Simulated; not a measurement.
The numbers below are computed, except where a source is named.
Np XVIII, 76 electrons, occupied as [Xe] 4f14 5d8.

Level of theory: non-relativistic Kohn-Sham, LB94 model potential, spin-polarised, spherical densities, point nucleus; open shells are filled with parallel spins first (spin-orbit coupling, left out, can overturn this in heavy ions); relativity is left out, which matters for an element this heavy (a radial shooting solver on a logarithmic mesh with Libxc functionals).

Energy parts (eV):
| part | energy |
|---|---|
| kinetic | 715280.29 |
| electron-nucleus | -1670845.39 |
| Hartree | 253023.83 |
(The LB94 potential has no energy functional, so no total or exchange-correlation energy is given.)

Orbitals (lengths in bohr, moments of r in powers of bohr; <r^-3> diverges for s and p1/2; r(90%) holds 90 % of the orbital's charge):
| orbital | occ. | eigenvalue (eV) | r(90%) | <r^-3> |
|---|---|---|---|---|
| 1s down | 1 | -103309.3 | 0.0289 | - |
| 1s up | 1 | -103309.3 | 0.0289 | - |
| 2s up | 1 | -18249.50 | 0.104 | - |
| 2s down | 1 | -18249.23 | 0.104 | - |
| 2p up | 3 | -17681.96 | 0.0923 | 29220 |
| 2p down | 3 | -17681.81 | 0.0923 | 29220 |
| 3s up | 1 | -4871.432 | 0.246 | - |
| 3s down | 1 | -4871.339 | 0.246 | - |
| 3p up | 3 | -4591.207 | 0.238 | 6634 |
| 3p down | 3 | -4591.053 | 0.238 | 6633 |
| 3d up | 5 | -4065.835 | 0.213 | 1209 |
| 3d down | 5 | -4065.506 | 0.213 | 1209 |
| 4s up | 1 | -1482.400 | 0.511 | - |
| 4s down | 1 | -1482.177 | 0.511 | - |
| 4p up | 3 | -1352.057 | 0.515 | 1715 |
| 4p down | 3 | -1351.824 | 0.515 | 1713 |
| 4d up | 5 | -1108.643 | 0.521 | 288.6 |
| 4d down | 5 | -1108.403 | 0.521 | 288.4 |
| 4f up | 7 | -771.5417 | 0.520 | 75.35 |
| 4f down | 7 | -771.3570 | 0.521 | 75.31 |
| 5s up | 1 | -564.2043 | 1.01 | - |
| 5s down | 1 | -563.3497 | 1.01 | - |
| 5p up | 3 | -511.9557 | 1.05 | 449.9 |
| 5p down | 3 | -511.0096 | 1.05 | 452.9 |
| 5d up | 5 | -419.0260 | 1.15 | 67.16 |
| 5d down | 3 | -417.9358 | 1.15 | 67.67 |

The highest occupied level is 5d down at -417.94 eV. The spin density at the nucleus is -1.703 e/bohr^3 (1s 0.098, 2s -0.944, 3s 0.434, 4s 1.753, 5s -3.045). Spin moment in Bohr magnetons: 2. For comparison, the ionisation energy in NIST's Atomic Spectra Database is 408 eV (theoretical). In exact Kohn-Sham theory the highest level is minus the ionisation energy; the functional's error, spin-orbit coupling or QED terms that a run lacks, the filling of open shells and the uncertainty of a tabulated value can all part the two. Summed over all electrons, <r^2> = 15.66 bohr^2, which gives a Langevin (diamagnetic) susceptibility term of -12.4 x 10^-6 cm^3/mol. The electron density at the nucleus is 5.809e+05 e/bohr^3.

Cost: the run behind this needed 0.45 s of wall time on one thread (processor not recorded).
